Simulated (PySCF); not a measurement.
Zn(Me)(SH) (CH4SZn), SMILES [CH3][Zn][SH]. Heavy atoms are numbered as in [Zn:1]([CH3:2])[SH:6]. Hydrogens are named by the atom that carries them.

Geometry: B3LYP-D3(BJ)/def2-SVP. Other conformers were not sampled.

Level of theory: PBE0/def2-TZVPD in PySCF.

Mulliken values depend strongly on the basis, most of all with diffuse functions as here. ESP charges are fitted to the potential on shells at 1.4 to 2.0 van der Waals radii. Atomic charges (e), one atom of each kind:

```tsv
atom	IAO	ESP fit	meta-Löwdin	Mulliken
Zn1	1.19	0.60	1.08	0.26
C2 (CH3)	-0.98	-0.73	-0.84	-0.44
H on C2	0.15	0.14	0.12	0.12
S6 (SH)	-0.76	-0.47	-0.71	-0.37
H on S6	0.10	0.13	0.10	0.20
```
